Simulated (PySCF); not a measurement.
C6H15NSi2.
Geometry (GFN2-xTB, Å), atoms numbered from 1 in this order:
```xyz
24
C6H15NSi2 angstrom
C      3.536    0.406   -0.372
C      2.050    0.195   -0.314
C      1.643   -1.173    0.140
C      1.184    1.153   -0.635
Si    -0.692    1.092   -0.622
C     -1.500    0.785    1.074
C     -2.823    0.048    0.848
Si    -2.611   -1.179   -0.587
N     -1.359   -0.314   -1.406
H      3.981    0.224    0.606
H      3.989   -0.294   -1.073
H      3.782    1.418   -0.684
H      1.909   -1.307    1.189
H      2.176   -1.933   -0.431
H      0.576   -1.325    0.024
H      1.597    2.108   -0.937
H     -1.206    2.313   -1.272
H     -1.665    1.703    1.640
H     -0.842    0.162    1.683
H     -3.164   -0.426    1.769
H     -3.588    0.775    0.574
H     -3.805   -1.315   -1.425
H     -2.139   -2.502   -0.151
H     -1.042   -0.596   -2.317
```

Computed at PBE0/pcSseg-1 (PySCF, non-relativistic), with Q(14N) = 0.02044 b: N9, 14N (I = 1): χzz = -3.548 MHz, η = 0.406.

(1) Where would the pure quadrupole (NQR) lines of 14N at N9 fall for the rigid, isolated species?

## Answers

(1) From ν± = (3/4)|χ|(1 ± η/3) and ν0 = |χ|η/2: ν+ 3.020 MHz, ν− 2.301 MHz, ν0 0.720 MHz (nitrogen bridging silicon atoms).

In a crystal, neighbours and librations shift these lines. GFN2-xTB bond lengths can be off by several hundredths of an ångström, more for odd bonds, and the gradients follow them. The small basis limits the accuracy of the gradients.

One conformer stands for the species.

Run time: the PBE0/pcSseg-1 NMR shielding run behind this (24 atoms in its input) took 61 s of wall time on one thread of Arm Neoverse V2, with a peak memory of 1.1 GiB. The host was shared with other jobs, which can slow a run.
